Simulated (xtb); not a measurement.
Someone meant to run xtb with GFN2-xTB on F₃Te, charge +1, singlet, at a GFN2-xTB geometry, atoms displaced at random by about 0.06 Å a coordinate.

xtb was given this input:
```
$ xtb mol.xyz --gfn 2 --chrg 1 --uhf 0 --ohess --alpb df --json

# file mol.xyz
4

Te    -0.19582276     0.12593350     0.26293175
F     -1.28647279    -1.13218028    -0.49287521
F      0.00117746     1.21519302    -1.23034678
F      1.48476572    -0.88279682    -0.17945589
```

The log (banner, timings and long lists left out):

```
   ID    Z sym.   atoms
    1   52 Te     1
    2    9 F      2-4

           -------------------------------------------------
          |                Calculation Setup                |
           -------------------------------------------------

########################################################################
[ERROR] Program stopped due to fatal error
-2- Could not setup defaults
-1- solv_model_loadInternalParam: solvent: 'df' is not parametrized
########################################################################
```

### Question
Diagnose this run.

### Answer
The solvent name is misspelt. The program stops before any SCF cycle: `-1- solv_model_loadInternalParam: solvent: 'df' is not parametrized`. Mend: a solvent from the ALPB list, or none as in the mended run.
```diff
-$ xtb mol.xyz --gfn 2 --chrg 1 --uhf 0 --ohess --alpb df --json
+$ xtb mol.xyz --gfn 2 --chrg 1 --uhf 0 --ohess --json
```
The mended run converges to -16.74855 Eh.
